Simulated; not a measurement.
The numbers below are computed, except where a source is named.
The mean radii <r> (bohr) of the occupied orbitals of an atom or ion are listed with their occupations. Code: a radial shooting solver on a logarithmic mesh with Libxc functionals. Model: scalar-relativistic Kohn-Sham, r2SCAN, spin-polarised, spherical densities, finite nucleus; meta-GGA in the generalised Kohn-Sham scheme; Fermi nuclear charge, rms radius of each element as measured or else 0.836 A^(1/3) + 0.57 fm.

| orbital | occ. | <r> |
|---|---|---|
| 1s | 2 | 0.01554 |
| 2s | 2 | 0.06536 |
| 2p | 6 | 0.05965 |
| 3s | 2 | 0.1684 |
| 3p | 6 | 0.1707 |
| 3d | 10 | 0.1549 |
| 4s | 2 | 0.3676 |
| 4p | 6 | 0.3909 |
| 4d | 10 | 0.4058 |
| 4f | 14 | 0.4065 |

Name the element and its charge. Open shells, if any, are filled with parallel spins first.

Answer. Z = 84, polonium, charge +24: Po24+ in [Kr] 4d10 4f14. The 1s radius gives Z: for a bare nucleus <r> = (2 gamma + 1)/(2Z) with gamma = sqrt(1 - (Z/c)^2), 0.01536 bohr for Z = 84, and screening makes it slightly larger (0.01554 here). The occupations add up to 60, and the charge is Z minus that.

Time and hardware: the calculation behind this took 0.22 s of wall time on one thread (processor not recorded).
